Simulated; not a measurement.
Charge is removed step by step from the 6p3/2 level of neutral roentgenium, starting from [Hg] 5f14 6p(1/2: 2, 3/2: 4) 6d10 7s1. Method: Dirac Kohn-Sham, LDA (Slater exchange, Perdew-Wang correlation), spin-unpolarised, spherical densities, finite nucleus; Fermi nuclear charge, rms radius 6.05 fm (estimated from 0.836 A^(1/3) + 0.57 fm); computed with a radial shooting solver on a logarithmic mesh with Libxc functionals.

removed (e),E - E(0) (eV),eigenvalue (eV),E minus straight line (eV)
0,0.000,-48.439,0.000
0.1,4.898,-49.534,-0.521
0.2,9.908,-50.652,-0.932
0.3,15.030,-51.790,-1.230
0.4,20.266,-52.947,-1.413
0.5,25.620,-54.124,-1.479
0.6,31.091,-55.317,-1.427
0.7,36.684,-56.528,-1.255
0.8,42.398,-57.755,-0.960
0.9,48.235,-58.997,-0.543
1,54.198,-60.254,0.000

Removing the whole electron costs 54.198 eV by Delta-SCF, against 48.439 eV from minus the eigenvalue at the starting occupation. Slater's transition state (half an electron removed) gives 54.124 eV. Integrating minus the eigenvalue over the occupation (Janak's theorem) gives 54.198 eV. The mean slope of the eigenvalue, de/dn, is 11.8 eV per electron.

Timing: 11 timed runs behind this took 0.28 to 0.39 s of wall time each (median 0.33 s), on one thread (processor not recorded).
